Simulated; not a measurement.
The numbers below are computed, except where a source is named.
Species: Al4+. Configuration: [He] 2s1.75 2p5 3p0.25 (fractional occupations, a model configuration).

Level of theory: non-relativistic Kohn-Sham, LDA (Slater exchange, Perdew-Zunger correlation), spin-polarised, spherical densities, point nucleus; open shells are filled with parallel spins first (a radial shooting solver on a logarithmic mesh with Libxc functionals).

Energy parts (eV):
total: -6358.720
kinetic: 6344.626
electron-nucleus: -14561.349
Hartree: 2276.903
exchange-correlation: -418.900

Orbitals (lengths in bohr, moments of r in powers of bohr):
| orbital | occ. | eigenvalue (eV) | <r> | <1/r> | <r^4> |
|---|---|---|---|---|---|
| 1s up | 1 | -1587.792 | 0.1209 | 12.54 | 0.001000 |
| 1s down | 1 | -1585.577 | 0.1208 | 12.54 | 0.0009963 |
| 2s up | 1 | -181.2733 | 0.6023 | 2.429 | 0.3355 |
| 2s down | 0.75 | -177.6432 | 0.6059 | 2.413 | 0.3447 |
| 2p up | 3 | -145.2252 | 0.5592 | 2.339 | 0.3244 |
| 2p down | 2 | -141.3163 | 0.5643 | 2.323 | 0.3386 |
| 3s up | 0 | -50.5557 | 1.793 | 0.7804 | 20.24 |
| 3s down | 0 | -49.0371 | 1.805 | 0.7766 | 21.01 |
| 3p up | 0.25 | -42.2822 | 1.910 | 0.7172 | 27.43 |
| 3p down | 0 | -40.8001 | 1.932 | 0.7120 | 29.05 |
| 3d up | 0 | -31.4339 | 2.047 | 0.5850 | 40.04 |
| 3d down | 0 | -30.1655 | 2.087 | 0.5753 | 43.82 |

The highest occupied level is 3p up at -42.282 eV. The configuration is held as typed, so some empty levels lie below it. Summed over all electrons, <r^2> = 3.814 bohr^2, which gives a Langevin (diamagnetic) susceptibility term of -3.02 x 10^-6 cm^3/mol.

The calculation behind this needed 0.05 s (wall time) on one thread (processor not recorded).
